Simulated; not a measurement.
Harmonic frequencies (cm⁻¹) at PBE0-D4/def2-TZVP from the program: 21, 52, 101, 161, 208, 230, 454, 465, 541, 587, 652, 679, 709, 755, 764, 844, 879, 898, 962, 973, 984, 1282, 1372, 1448, 1452, 1952, 2192, 2197, 3041, 3047, 3106, 3126, 3135.

Each molecule was computed in one conformer, which needn't be the lowest.

(1) Which molecule is it?
A. `CB(O)[SiH2][AlH2]`
B. `C[SiH2][CH2][AlH][F]`
C. `[CH3][AlH][SiH2]CF`
D. `C[CH]([SiH3])[AlH][F]`

Answers

(1) B.

Wall times of runs on species here: PBE0-D4/def2-TZVP vibrational analysis (4 runs), 3.4 to 3.7 min each. They ran on 4 threads of Arm Neoverse V1 or Arm Neoverse V2 (where recorded). Some shared hosts; development build.
